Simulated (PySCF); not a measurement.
Orbital gap (eV) of eight halogen compounds: PBE beside CAM-B3LYP, computed with PySCF for isolated molecules in the bases named; differences from unrounded values. The eight are the first of their class met in an unordered collection, after screening for sound electronic states; none was chosen by its value. Each molecule has one DFT geometry for both levels.

```tsv
molecule	basis	CAM-B3LYP	PBE	difference
C₅H₅F, SMILES FC1=CCC=C1	def2-TZVP	8.23	3.82	-4.41
C5H5Cl, SMILES CC#C/C=C\Cl	def2-TZVP	8.01	3.77	-4.24
C₅H₇F, SMILES C=C1CC[C@@H]1F	def2-TZVP	9.68	5.10	-4.58
C2H3BrCl2, SMILES CC(Cl)(Cl)Br	def2-TZVP	9.39	4.53	-4.86
3-bromo-1,1-difluoropropa-1,2-diene (C₃HBrF₂), SMILES FC(F)=C=CBr	def2-TZVP	9.08	4.36	-4.72
Se(F)(NMe2) (C2H6FNSe), SMILES [Se](N(C)C)F	def2-TZVP	7.96	3.23	-4.73
(1E)-1-bromobuta-1,3-diene (C4H5Br), SMILES C(=C\C=C)/Br	def2-TZVP	7.79	3.60	-4.19
1-chloro-2-methylprop-1-ene (C₄H₇Cl), SMILES CC(C)=CCl	def2-TZVP	9.43	4.89	-4.54
```

PBE lies below CAM-B3LYP in 8 and above it in 0 of the eight; the mean signed difference is -4.53 and the largest -4.86 eV.
